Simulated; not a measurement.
All-electron atom: neutral hydrogen in 1s1. Calculated with a radial shooting solver on a logarithmic mesh with Libxc functionals: non-relativistic Kohn-Sham, TPSS, spin-polarised, spherical densities, point nucleus; open shells are filled with parallel spins first; meta-GGA in the generalised Kohn-Sham scheme.

Normalised radial functions P(r) = r R(r), r in bohr:

r         1s up
0.07942  0.1482
0.09936  0.1817
0.1253   0.2232
0.1568   0.2705
0.1977   0.3273
0.2473   0.3893
0.3119   0.4597
0.3902   0.5310
0.4922   0.6036
0.6157   0.6659
0.7765   0.7134
0.9714   0.7329
1.225    0.7159
1.533    0.6575
1.933    0.5544
2.418    0.4271
3.05     0.2919
3.815    0.1787
4.812    0.0911
6.02     0.0386

1s up: eigenvalue -7.776 eV, 0 radial nodes, <r> = 1.52 bohr, 90 % of the charge inside 2.72 bohr.

Run time: the calculation behind this took 0.05 s on one thread (processor not recorded).
